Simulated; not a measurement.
Born–Oppenheimer molecular dynamics of ClH5N2Si (9 atoms, charge 0, multiplicity 1). It starts from a relaxed structure.

Level of theory: RKS revPBE-D4/6-31G*.

```yaml
ensemble: NVE (velocity Verlet)
time_step: 0.5 fs
steps_asked: 166
starting_velocities_drawn_for: 200 K
seed: 552987
```

First frame:

```xyz
9
Properties=species:S:1:pos:R:3
Si 0.040 -0.059 -0.057
Cl -0.055 -0.126 2.049
N 1.603 -0.022 -0.787
H 2.233 -0.811 -0.637
H 2.116 0.861 -0.805
H -0.595 1.251 -0.413
N -0.685 -1.556 -0.532
H -1.464 -1.925 0.012
H -0.804 -1.741 -1.528
```

Task: What does the run give?

Result: The run went to its last step.

```
steps done                                               : 166
time covered                                             : 83 fs
mean temperature over the second half                    : 82 K
spread of the potential energy over the second half      : 2.0 meV per atom
mean potential energy of the second half above the start : 11.9 meV per atom
```

The conserved energy stayed within 0.097 meV per atom of its start (net change 0.025 meV per atom), so the integration is sound. A run of 0.083 ps of so small a system gives no equilibrium averages.

Task: What happens to the structure?

Result: The same pairs are bonded in the first frame and the last. Pairs count as bonded within 1.25 times the sum of covalent radii (0.12 Å more for H–H). This is one draw of velocities; another would differ in detail.

Task: How do temperature and energy run in time?

Result: 
| time (fs) | T (K) | potential energy less start (eV) | conserved less start (meV/atom) |
| --- | --- | --- | --- |
| 0 | 200 | 0.000 | 0.00 |
| 6.5 | 119 | 0.074 | 0.04 |
| 13 | 68 | 0.120 | 0.06 |
| 19.5 | 106 | 0.085 | 0.07 |
| 26 | 58 | 0.129 | 0.08 |
| 32.5 | 69 | 0.119 | 0.03 |
| 39 | 115 | 0.077 | 0.04 |
| 45.5 | 112 | 0.080 | 0.03 |
| 52 | 83 | 0.106 | 0.03 |
| 58.5 | 55 | 0.132 | 0.08 |
| 65 | 76 | 0.112 | 0.07 |
| 71.5 | 67 | 0.121 | 0.07 |
| 78 | 94 | 0.096 | 0.03 |

Time of the run: 7.3 min on 2 threads of Intel(R) Xeon(R) Platinum 8259CL CPU @ 2.50GHz (Skylake/Cascade Lake), with other jobs on the host, peak memory 0.13 GiB.
